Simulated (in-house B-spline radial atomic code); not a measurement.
The outermost shell (largest non-relativistic mean radius) with and without relativity; Dirac values are averaged over j. Computed with a B-spline radial code for spherical atoms: non-relativistic Hartree-Fock and Dirac-Hartree-Fock, averages of the configuration (point nuclei without relativity, finite nuclei with it).

```
ion      configuration  outermost shell  radius non-relativistic (bohr)  radius Dirac (bohr)  radius change (%)  level non-relativistic (eV)  level Dirac (eV)  spin-orbit splitting (eV)
 Ni       [Ar] 3d8 4s2               4s                          3.0551               3.0121            -1.4085                       -7.531           -7.6608                          -
 Pd          [Kr] 4d10               4d                          1.5331               1.5504             1.1312                       -9.143            -8.928                     0.5648
 Pt  [Xe] 4f14 5d9 6s1               6s                          3.7588               3.1388            -16.494                       -5.931           -7.7338                          -
 Ds  [Rn] 5f14 6d9 7s1               7s                           4.117               2.7152             -34.05                       -5.393           -10.841                          -
```

Time and hardware: 8 timed runs behind this took 0.06 to 2.4 s of wall time each (median 0.79 s), on one thread (processor not recorded).
